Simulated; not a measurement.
Gas-phase electronic energies from the program, PBE0-D4/def2-TZVP geometries. CCSD(T)/CBS adds triple-zeta CCSD(T) − MP2 to the extrapolated MP2 energy (def2 sets, frozen cores). This one scheme is used for every species. DFT in def2-TZVPP. Each species was taken in one conformer, which may not be the lowest.

Reaction (cleavage of the Si–Si bond): `C[SiH](F)[SiH2]F` + `[AlH2][SH]` → `F[SiH2][S][AlH2]` + `C[SiH2]F`

| level | ΔE (kJ/mol) |
| --- | --- |
| r2SCANh-D4 | -90.7 |
| r2SCAN0-D4 | -92.4 |
| RPA@PBE/def2-TZVPP | -86.2 |
| HF/def2-SVP | -91.9 |
| CCSD/def2-SVP | -86.7 |
| CCSD(T)/def2-SVP | -86.5 |
| HF/def2-QZVPP | -95.3 |
| HF/CBS(def2) | -95.4 |

Q: What does CCSD(T)/CBS give? (An estimate is asked.)

A: The calculation gave: -92.5 kJ/mol. The listed levels differ from it by 1.8, 0.1, 6.3, 0.6, 5.8, 6.0, -2.8, -2.9 kJ/mol.

Largest T1 diagnostic among the species: 0.012.

From BLYP to BHLYP (50 % exact exchange), in def2-TZVPP and without D4, ΔE moves by −12.3 kJ/mol. At CCSD(T), def2-SVP lies +6.0 kJ/mol from the extrapolated value and def2-TZVPP +2.1 kJ/mol. Leaving LDA and LC-ωPBE aside and taking each functional with its dispersion term where it has one, the values, not all of them listed here, spread over 16.3 kJ/mol, from ωB97M-V to PBE-D4. LDA lies −3.2 kJ/mol from PBE without D4.

CCSD(T)/CBS has its own doubt, a few kJ/mol and more with outer-core shells, so smaller differences from it don't rank the levels.

Wall times of runs on species here (5 to 11 atoms): PBE-D4/def2-TZVPP single point (4 runs), 1.6 to 3.1 s each; r2SCAN0-D4/def2-TZVPP single point (4 runs), 3.2 to 7.5 s each; PBE0-D4/def2-TZVP relaxation (4 runs), 9 to 48 s each; PBE0-D4/def2-TZVP vibrational analysis (4 runs), 32 s to 2.2 min each. They ran on 2 to 4 threads of AMD EPYC 7R13 or Arm Neoverse V1 (where recorded). Some hosts were shared with other jobs. The program was a development build.
